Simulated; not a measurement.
Species: Mt97+. Configuration: [Ne] 3s2 (the NIST ground configuration).

Calculated with a radial shooting solver on a logarithmic mesh with Libxc functionals: scalar-relativistic Kohn-Sham, LDA (Slater exchange, Perdew-Wang correlation), spin-polarised, spherical densities, finite nucleus; Fermi nuclear charge, rms radius 6.02 fm (estimated from 0.836 A^(1/3) + 0.57 fm).

Energy parts (Ry):
part                        energy
total                  -57160.7342
kinetic                 81113.9600
electron-nucleus      -141001.5375
Hartree                  3196.4534
exchange-correlation     -469.6101

Orbitals (lengths in bohr, moments of r in powers of bohr; <r^-3> diverges for s and p1/2; r(max) is where P^2 peaks):
| orbital | occ. | eigenvalue (Ry) | r(max) | <r^-3> | <1/r> | <r> |
|---|---|---|---|---|---|---|
| 1s | 2 | -13916.72 | 0.005674 | - | 174.4 | 0.01033 |
| 2s | 2 | -3404.476 | 0.03602 | - | 41.62 | 0.04297 |
| 2p | 6 | -2789.058 | 0.03277 | 104600 | 30.58 | 0.04244 |
| 3s | 2 | -1371.541 | 0.1003 | - | 16.00 | 0.1062 |
| 3p | 0 | -1195.828 | 0.1058 | 32230 | 12.95 | 0.1117 |
| 4s | 0 | -725.4748 | 0.2021 | - | 8.241 | 0.2004 |

The highest occupied level is 3s at -18660.8 eV. For comparison, the ionisation energy in NIST's Atomic Spectra Database is 18700 eV (theoretical). In exact Kohn-Sham theory the highest level is minus the ionisation energy, but local and semilocal functionals leave it too shallow, through self-interaction and a potential that decays too fast; potentials with the right tail come closer.

Beside tabulated values, note that scalar-relativistic runs lack spin-orbit coupling.

Cost: the run behind this took 0.12 s of wall time on one thread (processor not recorded).
